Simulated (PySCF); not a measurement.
Computed shifts of a molecule C2H6F2OSi, PySCF with KT2/pcSseg-1, GIAO, gas phase, atoms alike by connectivity averaged where their shifts nearly agree, in ppm (number of nuclei): ²⁹Si: -6.7 (1). ¹³C: 79.7 (2). ¹⁹F: -339.8 (2). ¹H: 5.46 (1), 4.61 (4), 0.76 (1). References: ¹⁷O against H2O (σ = 330.4 ppm); ²⁹Si against TMS (σ = 361.9 ppm); ¹³C against TMS (σ = 185.1 ppm); ¹⁹F against CFCl3 (σ = 127.1 ppm); ¹H against TMS (σ = 31.47 ppm), references at their B3LYP-D3(BJ)/def2-TZVP geometries, non-relativistic. The structure is a stationary point at ωB97X-D3(BJ)/def2-SVP. The values are those of a single conformer.

Problem. Pick the molecule that these values belong to.
A. O[C@H]([SiH3])C(F)F
B. O[SiH](CF)CF
C. OCC(F)(F)[SiH3]
D. C[Si](F)(F)CO

Solution. B, O[SiH](CF)CF
